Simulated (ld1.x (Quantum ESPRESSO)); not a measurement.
**tungsten (W): RRKJ pseudisation with PBE, fully relativistic reference atom.**

| Property | Result |
| --- | --- |
| Element | tungsten (W) |
| Generator | ld1.x (Quantum ESPRESSO) 7.5 |
| Type | norm-conserving RRKJ (Kleinman–Bylander form) |
| Functional | PBE |
| Relativity | fully relativistic |
| Frozen core | [Kr] 4d10 4f14 5s2 |
| Valence charge | 12 |
| Reference configuration | 5p6 5d4 6s1 6p1 |
| Partial waves | 6s (bound): rc 2.75 bohr; 5p (bound): rc 1.10 bohr; 5f channel at 0.05 Ry: rc 2.55 bohr; 5d (bound): rc 1.55 bohr |
| Local potential | the d channel |
| Core correction | a·sin(br)/r model core, default radius (core density twice the valence density) |

Open shells are filled in proportion to 2j + 1 (rel_dist='average').

Occupied shells without a wave of their own: 6p. They enter only through the test configuration that unscreens the potential, and ld1.x also counts them in the model core charge.

All-electron outer shells of the reference configuration (PBE, scalar-relativistic, ld1.x):

```
shell  level (eV)  outermost node (bohr)  outermost maximum (bohr)
   5s      -80.68                   0.53                      0.96
   5p      -44.81                   0.57                      1.09
   4f      -34.81                      –                      0.43
   6s       -6.76                   1.28                      2.61
   5d       -5.90                   0.63                      1.49
   6p       -2.12                   1.53                      3.61
```

(1) Is a potential produced?

## Answers

(1) No. ld1.x (Quantum ESPRESSO) 7.5 stopped with "compute_phi: phi has nodes before r_c": the RRKJ expansion in Bessel functions gave a pseudo-wave with a node inside its radius. Before that it printed "This function has    1 nodes for 0 < r <    2.776".

The calculation behind this lasted 0.18 s of wall time on one thread (processor not recorded).
